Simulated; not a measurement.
Total energies of CH₈FNSi₂ (`C[SiH2]N[SiH2]F`).

```xyz
13

C     1.732    0.517   -1.144
Si   -0.013    0.895   -0.612
N    -0.429    0.166    0.910
Si   -1.424   -1.188    1.192
F    -0.628   -2.574    1.060
H     1.951    0.988   -2.106
H     1.881   -0.561   -1.247
H     2.456    0.892   -0.416
H    -0.182    2.371   -0.513
H    -0.988    0.352   -1.594
H     0.069    0.515    1.718
H    -1.934   -1.144    2.582
H    -2.492   -1.228    0.171
```

The species carries charge 0 and has multiplicity 1. The geometry is a stationary point of PBE0-D4/def2-TZVP. It is one conformer, not always the lowest. Basis def2-TZVPP, the Gaussian-basis code of the program.

RPA on PBE orbitals: Hartree–Fock energy of these orbitals -774.46540 Eh, correlation -1.48976 Eh (frozen core).

| functional | energy without D4 (Eh) | D4 term (kJ/mol) |
| --- | --- | --- |
| LDA (SPW92) | -772.90949 | – |
| PBE | -776.20090 | -27.1 |
| revPBE | -776.53765 | -80.0 |
| BLYP | -776.66879 | -58.9 |
| B97M-V | -776.54575 | – |
| PBE0 | -776.27726 | -23.0 |
| r2SCANh | -776.57429 | -7.3 |
| HSE06 (plane-wave form) | -776.25415 | -21.5 |
| BHLYP | -776.64919 | -33.7 |
| CAM-B3LYP | -776.68301 | -23.4 |
| LC-ωPBE | -776.44788 | – |
| ωB97M-V | -776.61769 | – |
| B2PLYP | -776.36157 | – |
| PBE-QIDH | -776.09118 | – |

Give the same for r2SCAN, B3LYP, r2SCAN0, ωB97X-V. (An estimate is asked.)

Computed: 
```
functional  energy without D4 (Eh)  D4 term (kJ/mol)
    r2SCAN              -776.58604              -6.9
     B3LYP              -776.78832             -43.5
   r2SCAN0              -776.55786              -8.1
   ωB97X-V              -776.58531                 –
```

B3LYP takes the VWN-RPA correlation (the form of Gaussian; ORCA's B3LYP/G). HSE06 is the plane-wave form, built on full-range PBE exchange. The double hybrids freeze the cores in their second-order part.

LC-ωPBE has ω = 0.4 bohr⁻¹.

Wall-clock times of runs on this molecule (13 atoms): LC-wPBE/def2-TZVPP single point, 1.8 s; PBE0-D4/def2-TZVPP single point, 2.1 s; B97M-V/def2-TZVPP single point, 4.4 s; wB97M-V/def2-TZVPP single point, 7 s; PBE0-D4/def2-TZVP relaxation, 24 s; PBE0-D4/def2-TZVP vibrational analysis, 1.8 min. They ran on 4 threads of Intel Xeon Platinum 8581C. The hosts were shared, so the times are rough. The program was a development build.
